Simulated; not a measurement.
Results of a calculation; reference values are marked as such.
Ra86+, configuration [He] (the NIST ground configuration).

Code: a radial shooting solver on a logarithmic mesh with Libxc functionals. Model: scalar-relativistic Kohn-Sham, r2SCAN, spin-polarised, spherical densities, finite nucleus; meta-GGA in the generalised Kohn-Sham scheme; Fermi nuclear charge, rms radius 5.7211 fm.

Energy parts (hartree):
total: -8693.3479
kinetic: 11279.8694
electron-nucleus: -20038.5307
Hartree: 132.1467
exchange-correlation: -66.8334

Orbitals (lengths in bohr, moments of r in powers of bohr):
orbital  occ.  eigenvalue (hartree)      <r^4>
1s          2             -4291.914  2.408e-07

The highest occupied level is 1s at -116789 eV. The electron density at the nucleus is 4.081e+06 e/bohr^3 (large components only).

Cost: the run behind this took 0.04 s (wall time) on one thread (processor not recorded).
